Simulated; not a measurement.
Cartesian coordinates (Å):
```xyz
41

Si     0.5230     0.7632     1.0023
Si    -1.9749     2.6798     1.0914
Si    -3.9427     0.1494     1.1060
Si    -1.4269    -1.7865     1.0104
Si     0.4254     0.7859    -2.2126
Si    -2.0821     2.7155    -2.1193
Si    -4.0362     0.1988    -2.0778
Si    -1.5033    -1.7497    -2.1727
O     -0.4946     2.0096     1.4389
O     -0.2253    -0.6880     1.3164
O      0.8638     0.8846    -0.6193
O     -3.1816     1.5895     1.4260
O     -2.0401     3.1161    -0.5089
O     -2.9025    -1.1160     1.3801
O     -4.4570     0.1232    -0.4730
O     -1.3981    -2.2344    -0.5881
O     -0.6484     2.0058    -2.5666
O     -0.2776    -0.6862    -2.5223
O     -3.3409     1.6707    -2.4062
O     -2.9726    -1.0229    -2.4412
H     -2.1619     3.8844     1.9316
H     -5.1156     0.0120     1.9982
H     -1.2199    -2.9860     1.8530
H      1.6251     0.9397    -3.0655
H     -2.2817     3.9438    -2.9206
H     -5.2541     0.0441    -2.9043
H     -1.3818    -2.9353    -3.0501
C      2.1134     0.8493     1.9700
C      3.0586    -0.2309     1.5031
C      2.9948    -1.5313     2.0456
C      3.8283    -2.5518     1.5653
C      4.7383    -2.2927     0.5283
C      4.8057    -1.0041    -0.0246
C      3.9713     0.0149     0.4564
H      1.8615     0.7406     3.0453
H      2.5457     1.8613     1.8290
H      2.2743    -1.7450     2.8505
H      3.7647    -3.5591     2.0047
H      5.3925    -3.0930     0.1511
H      5.5137    -0.7893    -0.8397
H      4.0202     1.0203     0.0098
```
Charge 0, multiplicity 1.

### Question
What LUMO, HOMO–LUMO gap, total energy, dipole moment and HOMO does PBE0-D3(BJ)/def2-SVP // PBE-D3(BJ)/def2-SVP give?

### Answer

| Property | Value |
|---|---|
| LUMO | -0.25 eV |
| HOMO–LUMO gap | 6.65 eV |
| total energy | -3491.2478 Ha |
| dipole moment | 0.70 D |
| HOMO | -6.89 eV |
